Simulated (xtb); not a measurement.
xtb input (GFN2-xTB):

```bash
xtb mol.xyz --gfn 2 --sp --chrg 1 --uhf 1
```
mol.xyz:
```
2

Ge    -0.00000000    -0.00000000    -1.55357291
Te     0.00000000     0.00000000     0.95604486
```

End of the output:

```
         :::::::::::::::::::::::::::::::::::::::::::::::::::::
         ::                     SUMMARY                     ::
         :::::::::::::::::::::::::::::::::::::::::::::::::::::
         :: total energy              -4.536589303753 Eh    ::
         :: gradient norm              0.000360628193 Eh/a0 ::
         :: HOMO-LUMO gap              2.480564767096 eV    ::
         ::.................................................::
         :: SCC energy                -4.541313291652 Eh    ::
         :: -> isotropic ES            0.123855727589 Eh    ::
         :: -> anisotropic ES         -0.001967093279 Eh    ::
         :: -> anisotropic XC         -0.000853342600 Eh    ::
         :: -> dispersion             -0.001073938385 Eh    ::
         :: repulsion energy           0.004723987899 Eh    ::
         :: add. restraining           0.000000000000 Eh    ::
         :: total charge               1.000000000000 e     ::
         :::::::::::::::::::::::::::::::::::::::::::::::::::::

           -------------------------------------------------
          |                Property Printout                |
           -------------------------------------------------

    * Orbital Energies and Occupations

         #    Occupation            Energy/Eh            Energy/eV
      -------------------------------------------------------------
         1        2.0000           -1.1482928             -31.2466
         2        2.0000           -1.0172607             -27.6811
         3        2.0000           -0.7028108             -19.1245
         4        1.5000           -0.6884352             -18.7333
         5        1.5000           -0.6884352             -18.7333 (HOMO)
Note: The following floating-point exceptions are signalling: IEEE_UNDERFLOW_FLAG IEEE_DENORMAL
normal termination of xtb
         6                         -0.5972761             -16.2527 (LUMO)
         7                         -0.5972761             -16.2527
         8                         -0.4884539             -13.2915
         9                         -0.4086779             -11.1207
        10                         -0.4086779             -11.1207
        11                         -0.3283139              -8.9339
        12                         -0.3283139              -8.9339
        13                         -0.3109255              -8.4607
        14                         -0.3109255              -8.4607
        15                         -0.1987932              -5.4094
        16                         -0.1525295              -4.1505
       ...                                ...                  ...
        18                          0.5828967              15.8614
      -------------------------------------------------------------
                  HL-Gap            0.0911591 Eh            2.4806 eV
             Fermi-level           -0.6656454 Eh          -18.1131 eV

     #   Z          covCN         q      C6AA      α(0)
     1  32 Ge       0.946     0.694   265.780    34.865
     2  52 Te       0.946     0.306   404.508    37.483

 Mol. C6AA /au·bohr⁶  :       1320.169975
 Mol. C8AA /au·bohr⁸  :     128377.453607
 Mol. α(0) /au        :         72.347777

Wiberg/Mayer (AO) data.
largest (>0.10) Wiberg bond orders for each atom

 ---------------------------------------------------------------------------
     #   Z sym  total        # sym  WBO       # sym  WBO       # sym  WBO
 ---------------------------------------------------------------------------
     1  32 Ge   1.669 --     2 Te   1.669
     2  52 Te   1.669 --     1 Ge   1.669
 ---------------------------------------------------------------------------

Topologies differ in total number of bonds
Writing topology from bond orders to xtbtopo.mol

molecular dipole:
                 x           y           z       tot (Debye)
 q only:        0.000       0.000      -1.486
   full:        0.000       0.000      -2.455       6.240
molecular quadrupole (traceless):
                xx          xy          yy          xz          yz          zz
 q only:       -3.491       0.000      -3.491       0.000       0.000       6.982
  q+dip:       -4.669       0.000      -4.669       0.000       0.000       9.338
   full:       -2.450      -0.000      -2.450       0.000       0.000       4.900

           -------------------------------------------------
          | TOTAL ENERGY               -4.536589303753 Eh   |
          | GRADIENT NORM               0.000360628193 Eh/α |
          | HOMO-LUMO GAP               2.480564767096 eV   |
           -------------------------------------------------

------------------------------------------------------------------------
------------------------------------------------------------------------
 total:
 SCF:
```
